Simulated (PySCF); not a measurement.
# Spinor energies of Rn⁵⁹⁺ (radon, charge +59)

Start: [Ar] 3d9; 3d3/2 filled at m_j = -3/2, -1/2, +1/2, +3/2; 3d5/2 filled at m_j = -3/2, -1/2, +1/2, +3/2, +5/2. Calculated with PySCF 2.14 in an uncontracted even-tempered set (15 s from 18 bohr⁻², ratio 2.8; 13 p from 24 bohr⁻², ratio 2.8; 8 d from 24 bohr⁻², ratio 2.8; 3 f from 85 bohr⁻², ratio 3): generalised Hartree-Fock with the X2C-1e Hamiltonian and a Gaussian nucleus; one run each with spin-orbit coupling (SO) switched off, then screened by Boettger's factors.

| spinor shell | electrons | ε, spin-free (eV) | ε, screened SO (eV) | weight of nominal j (screened SO) | rms radius, screened SO (bohr) |
| --- | --- | --- | --- | --- | --- |
| 1s1/2 | 2 | -102694.8 | -102644.4 | 1.000 | 0.0169 |
| 2s1/2 | 2 | -21806.1 | -21790.2 | 1.000 | 0.0681 |
| 2p1/2 | 2 | -19079.8 | -21101.1 | 1.000 | 0.0573 |
| 2p3/2 | 4 | -19079.8 | -18324.2 | 1.000 | 0.0660 |
| 3s1/2 | 2 | -7904.8 | -7900.2 | 1.000 | 0.170 |
| 3p1/2 | 2 | -7109.8 | -7602.8 | 1.000 | 0.162 |
| 3p3/2 | 4 | -7109.8 | -6921.0 | 1.000 | 0.179 |
| 3d3/2 | 4 | -6390.2 | -6475.3 | 0.999 | 0.154 |
| 3d5/2 | 5 | -6390.2 | -6331.1 | 0.999 | 0.158 |

| quantity | spin-free | screened SO |
| --- | --- | --- |
| E (hartree) | -20515.87216 | -20568.33302 |
| M_J | 5/2 | 5/2 |
| ⟨J²⟩ | 8.750 | 8.750 |
| ⟨L²⟩ | 6.000 | 6.122 |
| ⟨S²⟩ | 0.750 | 0.872 |

Each row is a mean over spinors that exchange with the open shell spreads, by up to 32.067 eV (3p3/2).

Breit and QED terms are absent; they matter most for the inner s and p1/2 levels.

Densities and radii are taken from the X2C orbitals without a picture-change correction, which distorts them close to the nucleus.

Without spin-orbit coupling the j labels of p, d and f shells carry no meaning; the spin-free column gives the mean over the occupied spinors of each nl shell.
